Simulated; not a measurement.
Species: At48+. Configuration: [Kr] 4d1 (the NIST ground configuration).

All-electron calculation, Dirac Kohn-Sham, BLYP, spin-unpolarised, spherical densities, finite nucleus; open shells fill j = l - 1/2 first; Fermi nuclear charge, rms radius 5.5391 fm. Program: a radial shooting solver on a logarithmic mesh with Libxc functionals.

Energy parts (eV):
total: -579471.52
kinetic: 691062.56
electron-nucleus: -1378131.66
Hartree: 116262.02
exchange-correlation: -8664.45

Orbitals (lengths in bohr, moments of r in powers of bohr; <r^-3> diverges for s and p1/2):
1s1/2: occ. 2; eigenvalue (eV) -98131.10; <1/r> 107.1; <r> 0.01529; <r^4> 2.957e-07
2s1/2: occ. 2; eigenvalue (eV) -19779.89; <1/r> 26.69; <r> 0.06354; <r^4> 0.00004151
2p1/2: occ. 2; eigenvalue (eV) -19129.11; <1/r> 26.65; <r> 0.05192; <r^4> 0.00002422
2p3/2: occ. 4; eigenvalue (eV) -16525.87; <1/r> 20.82; <r^-3> 26620; <r> 0.06119; <r^4> 0.00004073
3s1/2: occ. 2; eigenvalue (eV) -6588.016; <1/r> 9.911; <r> 0.1633; <r^4> 0.001408
3p1/2: occ. 2; eigenvalue (eV) -6298.806; <1/r> 9.821; <r> 0.1538; <r^4> 0.001202
3p3/2: occ. 4; eigenvalue (eV) -5693.698; <1/r> 8.297; <r^-3> 6609; <r> 0.1698; <r^4> 0.001728
3d3/2: occ. 4; eigenvalue (eV) -5231.359; <1/r> 8.180; <r^-3> 1166; <r> 0.1468; <r^4> 0.001095
3d5/2: occ. 6; eigenvalue (eV) -5102.814; <1/r> 7.850; <r^-3> 937.5; <r> 0.1516; <r^4> 0.001217
4s1/2: occ. 2; eigenvalue (eV) -3069.797; <1/r> 4.716; <r> 0.3293; <r^4> 0.02075
4p1/2: occ. 2; eigenvalue (eV) -2942.458; <1/r> 4.641; <r> 0.3247; <r^4> 0.02027
4p3/2: occ. 4; eigenvalue (eV) -2745.000; <1/r> 4.119; <r^-3> 2226; <r> 0.3482; <r^4> 0.02650
4d3/2: occ. 1; eigenvalue (eV) -2546.193; <1/r> 4.002; <r^-3> 388.5; <r> 0.3349; <r^4> 0.02410
4d5/2: occ. 0; eigenvalue (eV) -2504.408; <1/r> 3.889; <r^-3> 309.0; <r> 0.3414; <r^4> 0.02586

The highest occupied level is 4d3/2 at -2546.2 eV. The electron density at the nucleus is 3.509e+06 e/bohr^3. Summed over all electrons, <r^2> = 1.708 bohr^2, which gives a Langevin (diamagnetic) susceptibility term of -1.35 x 10^-6 cm^3/mol.

Time and hardware: the run behind this took 0.1 s on one thread (processor not recorded).
